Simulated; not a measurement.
Program: an electronic-structure code.

Input:

```yaml
crystal:
  periodic: [false, false, false]
  atoms:
    - { symbol: Si, position_ang: [0.003261, -0.007703, 0.027761] }
    - { symbol: "N", position_ang: [0.083804, -0.39184, 1.762944] }
    - { symbol: C, position_ang: [-1.221657, -0.372477, 2.496052] }
    - { symbol: H, position_ang: [-2.000701, -0.829369, 1.858987] }
    - { symbol: H, position_ang: [-1.146396, -0.963946, 3.428382] }
    - { symbol: H, position_ang: [-1.560988, 0.648787, 2.777978] }
    - { symbol: C, position_ang: [1.160231, 0.229325, 2.592242] }
    - { symbol: H, position_ang: [1.254315, -0.310528, 3.553592] }
    - { symbol: H, position_ang: [2.1277, 0.155424, 2.065284] }
    - { symbol: H, position_ang: [0.982248, 1.301555, 2.830315] }
    - { symbol: Si, position_ang: [2.110698, 0.050173, -0.819574] }
    - { symbol: H, position_ang: [2.88307, -1.083201, -0.365014] }
    - { symbol: H, position_ang: [2.075235, 0.010099, -2.263091] }
    - { symbol: H, position_ang: [2.806447, 1.25269, -0.42281] }
    - { symbol: O, position_ang: [-0.732427, 1.485728, -0.361679] }
    - { symbol: H, position_ang: [-1.7266, 1.334261, -0.173916] }
    - { symbol: O, position_ang: [-1.101373, -1.163039, -0.593703] }
    - { symbol: H, position_ang: [-0.821867, -2.042338, -0.153751] }
basis:
  gaussian: { orbitals: STO-3G }
hamiltonian:
  xc: b3lyp
  dispersion: d4
md:
  timestep: 0.5
  n_steps: 25
  ensemble: npt_langevin
  temperature: 300.0
  initial_velocities: maxwell_boltzmann
  seed: 306775
  pressure: 1.0
```

Launched with:

```bash
$ dft run input.yaml --threads 1 --pin off --max-ram 2048MiB --backend cpu --events-out ev --progress --plain --runs-dir out
```

Does this input run?

The program refused the input.

```
Error: invalid value for `basis.gaussian`: such a run doesn't read md.pressure; remove what it names
```

The B3LYP-D4/STO-3G dynamics run behind this (18 atoms in its input) lasted 0.02 s of wall time on one thread of Arm Neoverse V1. The host was shared with other jobs. The program was a development build.
